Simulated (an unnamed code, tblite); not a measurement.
Species of one formula, C₂H₇In (singlet), each relaxed with r2SCAN-D4/def2-SVP in the unnamed code.

In the def2 sets In takes a core potential; there is no spin–orbit coupling. The xTB rows come from tblite. Correlated methods freeze 6 core orbitals; core or outer-core shells of In are correlated, in sets that lack core-valence functions.

Other spin states weren't relaxed.

A: InH2Et (C2H7In)

```
atom   x (Å)   y (Å)   z (Å)
  C1   0.367   0.579  -0.166
  C2   0.185   0.348   1.332
 In3  -0.540  -0.917  -1.473
  H4  -1.396  -2.270  -0.792
  H5  -0.412  -0.777  -3.201
  H6  -0.048   1.557  -0.474
  H7   1.438   0.624  -0.437
  H8   0.666   1.140   1.934
  H9  -0.879   0.328   1.620
 H10   0.619  -0.612   1.658
```

B: InMe2H (C2H7In)

Cartesian coordinates in Å:
```
C -1.845 -0.192 0.364
C 1.661 0.559 -0.709
In 0.289 -0.577 0.540
H -2.188 -0.456 -0.651
H -2.050 0.881 0.507
H -2.434 -0.767 1.094
H 1.630 1.622 -0.419
H 1.353 0.500 -1.766
H 2.697 0.201 -0.620
H 0.887 -1.770 1.660
```

**Question.** Estimate which lies lowest at each level, and how far above it the others are (kJ/mol).

**Answer.** 
| level | A | B |
| --- | --- | --- |
| GFN1-xTB | 0.0 | 46.4 |
| GFN2-xTB | 0.0 | 14.7 |
| HF/def2-TZVP | 30.2 | 0.0 |
| PBE-D4/def2-SVP | 24.4 | 0.0 |
| PBE-D4/def2-TZVP | 35.2 | 0.0 |
| revPBE-D4/def2-TZVP | 32.0 | 0.0 |
| r2SCAN-D4/def2-TZVP | 36.9 | 0.0 |
| PBE0-D4/def2-SVP | 24.4 | 0.0 |
| PBE0-D4/def2-TZVP | 33.9 | 0.0 |
| ωB97X-V/def2-TZVP | 33.6 | 0.0 |
| B2PLYP/def2-TZVP | 39.6 | 0.0 |
| RPA@PBE/def2-TZVP | 38.1 | 0.0 |
| MP2/def2-TZVP | 45.1 | 0.0 |
| CCSD/def2-TZVP | 39.3 | 0.0 |
| CCSD(T)/def2-TZVP | 40.3 | 0.0 |
Point groups (tolerance 0.1 Å): A Cs, B C2. From def2-SVP to def2-TZVP the PBE0 values move by up to 9.5 kJ/mol, so results in the small set are rough.

Time and hardware: timed runs behind this (inputs of 10 atoms), on Arm Neoverse V1. Of these: revPBE-D4/def2-TZVP single point in the unnamed code (2 runs), 2 s each on 2 threads; PBE0-D4/def2-TZVP single point in the unnamed code (2 runs), 2.5 to 2.7 s each on 2 threads; CCSD(T)/def2-TZVP single point in the unnamed code (2 runs), 37 to 38 s each on 2 threads. The times give a sense of scale, and aren't a controlled comparison. The hosts were shared with other jobs. The unnamed code was a development build.
